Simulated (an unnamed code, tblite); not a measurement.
Cost and result up the ladder for Cu(tfac)(CO) (C₆H₄CuF₃O₃) (17 atoms). Total charge 0; singlet. Geometry: PBE-D4/def2-SVP.

```xyz
17

Cu   -1.899   -1.173   -0.654
O    -1.568    0.726   -0.347
C    -0.444    1.215    0.018
C    -0.411    2.715    0.200
C     0.736    0.460    0.254
C     0.825   -0.935    0.116
C     2.208   -1.564    0.418
F     2.596   -1.277    1.685
F     3.151   -1.063   -0.416
F     2.188   -2.896    0.278
O    -0.081   -1.761   -0.227
H    -1.162    3.006    0.963
H    -0.719    3.205   -0.746
H     0.583    3.093    0.503
H     1.640    0.999    0.565
C    -3.353   -2.080   -1.148
O    -4.291   -2.670   -1.462
```

The unnamed code on 2 threads of AMD EPYC 7R13 on a shared host and a share (18 GiB) of an NVIDIA H100 80GB HBM3; xTB runs through tblite on one thread. Times are rough, summed over both states, and most runs start from the orbitals of an earlier one. CAM-B3LYP-D4/def2-TZVP serves as the yardstick here, not as an exact answer. The other state is a doublet.

The xTB rows come from tblite. Single mean-field runs in def2-TZVP are fitted with def2-universal-jkfit. HOMO above LUMO, or a gap near zero within one spin, warns that the state may not be the lowest or that an electron is smeared out.

Raw xTB energies of ions are shifted by several eV.

```tsv
level	functions	wall time
GFN2-xTB	61	-
GFN1-xTB	65	-
CAM-B3LYP-D4/def2-TZVP	441	16 s
PBE0-D4/def2-TZVP (with forces)	441	20 s
PBE-D4/def2-TZVP (with forces)	441	23 s
```

(1) Estimate what each level gives for the vertical IE (eV).

## Answers

(1) 
| level | vertical IE (eV) | difference from CAM-B3LYP-D4/def2-TZVP (eV) | remarks |
| --- | --- | --- | --- |
| GFN2-xTB | 13.71 | 4.76 | – |
| GFN1-xTB | 13.91 | 4.96 | – |
| CAM-B3LYP-D4/def2-TZVP | 8.95 | 0.00 | – |
| PBE0-D4/def2-TZVP (with forces) | 8.87 | -0.08 | – |
| PBE-D4/def2-TZVP (with forces) | 8.57 | -0.38 | gap within one spin near zero (+1 doublet) |
